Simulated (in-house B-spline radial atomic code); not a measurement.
Successive ionisation energies of actinium; each step leads to the configuration of the next row (after the last: [Ne] 3s2 3p1). Dirac energy differences include first-order Breit, QED and recoil terms. NIST's values go from ground level to ground level; the uncertainty of those that are theory runs from under 0.1 % in few-electron ions to several per cent in heavy many-electron ones. Computed with an all-electron radial atomic-structure program (B-spline basis): Dirac-Hartree-Fock, average of the configuration, finite nuclei.

```csv
ion,configuration,ionisation energy (eV),tabulated value (eV),computed minus tabulated (eV),highest orbital,largest mean radius (bohr)
Ac62+,[Ar] 3d9,6996.9,6923,74,3d5/2,0.15742
Ac63+,[Ar] 3d8,7163.7,7088,76,3d5/2,0.15667
Ac64+,[Ar] 3d7,?,?,?,?,?
Ac65+,[Ar] 3d6,7502.0,7430,72,3d5/2,0.15519
Ac66+,[Ar] 3d5,7673.6,7600,74,3d5/2,0.15446
Ac67+,[Ar] 3d4,7846.7,7950,-103,3d5/2,0.15373
Ac68+,[Ar] 3d3,8021.5,8120,-99,3d5/2,0.153
Ac69+,[Ar] 3d2,?,?,?,?,?
Ac70+,[Ar] 3d1,8375.7,8480,-104,3d5/2,0.15157
Ac71+,[Ne] 3s2 3p6,9260.4,8970,290,3p3/2,0.15086
Ac72+,[Ne] 3s2 3p5,?,?,?,?,?
Ac73+,[Ne] 3s2 3p4,9580.5,9290,290,3p3/2,0.14953
Ac74+,[Ne] 3s2 3p3,9742.0,9440,302,3p3/2,0.1489
Ac75+,[Ne] 3s2 3p2,9904.6,10480,-575,3p3/2,0.14828
```

Q: Fill in the row of Ac64+.

A: ionisation energy (eV): 7332.1; tabulated value (eV): 7265; computed minus tabulated (eV): 67; highest orbital: 3d5/2; largest mean radius (bohr): 0.15593.

Q: Fill in the row of Ac69+.

A: ionisation energy (eV): 8197.8; tabulated value (eV): 8310; computed minus tabulated (eV): -112; highest orbital: 3d5/2; largest mean radius (bohr): 0.15228.

Q: Fill in the row of Ac72+.

A: ionisation energy (eV): 9419.9; tabulated value (eV): 9120; computed minus tabulated (eV): 300; highest orbital: 3p3/2; largest mean radius (bohr): 0.15017.

Where a p, d or f electron is removed, the computed value is a mean over both j, so it misses the tabulated one by a part of the spin-orbit splitting; averaging over terms and missing correlation add to the gap, relatively most at low charge.

Run times: 15 timed runs behind this needed 0.27 to 2.3 s of wall time each (median 0.46 s), on one thread (processor not recorded).
